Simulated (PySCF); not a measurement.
H₂BFO₂, singlet, at a GFN2-xTB geometry; PBE0/6-31G* (PySCF).

Starting point, a job that works:

The PySCF input:
```python
from pyscf import gto, scf, dft

mol = gto.Mole()
mol.atom = '''
    B    -0.051595   -0.005556    0.010717
    F     1.269740    0.136724   -0.263732
    O    -0.417608   -0.736012    1.064566
    H     0.299629   -1.120068    1.568313
    O    -0.943826    0.589415   -0.781790
    H    -0.577850    1.090110   -1.510525
'''
mol.basis = '6-31g*'
mol.charge = 0
mol.spin = 0
mol.verbose = 4
mol.build()

mf = dft.RKS(mol)
mf.xc = 'pbe0'
mf.kernel()
```

It converges to -276.20562 Eh.

Edit:
```diff
 mf = dft.RKS(mol)
-mf.xc = 'pbe0'
+mf.xc = '0.25*HF + 0.75*PBE + PBE'
 mf.kernel()
```

### Question
Predict the outcome of the edited job.

### Answer
The text has no comma between exchange and correlation. The run ends without an error, but with the wrong result: -309.14972 Eh against -276.20562 Eh for the correct input (-32.94 Eh). Signs: functional in use 0.25*HF + 0.75*PBE + PBE in place of pbe0.

Edit:
```diff
 mf = dft.RKS(mol)
-mf.xc = 'pbe0'
+mf.xc = '25*HF + 0.75*PBE, PBE'
 mf.kernel()
```

### Question
What happens when this is run?

### Answer
Exact exchange was typed in per cent. The run ends without an error, but with the wrong result: -1259.87456 Eh against -276.20562 Eh for the correct input (-983.67 Eh). Signs: functional in use 25*HF + 0.75*PBE, PBE in place of pbe0.
